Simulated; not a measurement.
Initial-state core-level shifts of neutral einsteinium when its valence configuration changes from [Rn] 5f11 7s2. Method: scalar-relativistic Kohn-Sham, PBE, spin-polarised, spherical densities, finite nucleus; open shells are filled with parallel spins first (spin-orbit coupling, left out, can overturn this in heavy ions); Fermi nuclear charge, rms radius 5.85 fm (estimated from 0.836 A^(1/3) + 0.57 fm); computed with a radial shooting solver on a logarithmic mesh with Libxc functionals. Shifts are changes of the shell-averaged eigenvalues in eV (positive: less bound); the change of the density at the nucleus, which sets a Mossbauer isomer shift, is in e/bohr^3, on a base of 1.256e+07.

valence	2p	4s	4f	5p	density at nucleus
5f11 7s1 7p1	-1.640	-1.635	-1.633	-1.641	-208
5f11 6d1 7s1	+0.282	+0.271	+0.272	+0.290	-222
5f10 7s2 7p1	-8.123	-8.370	-8.390	-8.215	+299
5f9 7s2 7p2	-16.842	-17.369	-17.411	-16.923	+634
5f11 6d0.5 7s1.5	+0.115	+0.109	+0.110	+0.119	-114
5f10 6d1 7s1 7p1	-6.864	-7.139	-7.160	-6.963	-21
5f10 6d1 7s2	-5.400	-5.673	-5.695	-5.497	+217
5f8 6d3 7s2	-16.487	-17.449	-17.519	-16.576	+672

Cost: 9 timed runs behind this took 0.26 to 0.3 s of wall time each (median 0.28 s), on one thread (processor not recorded).
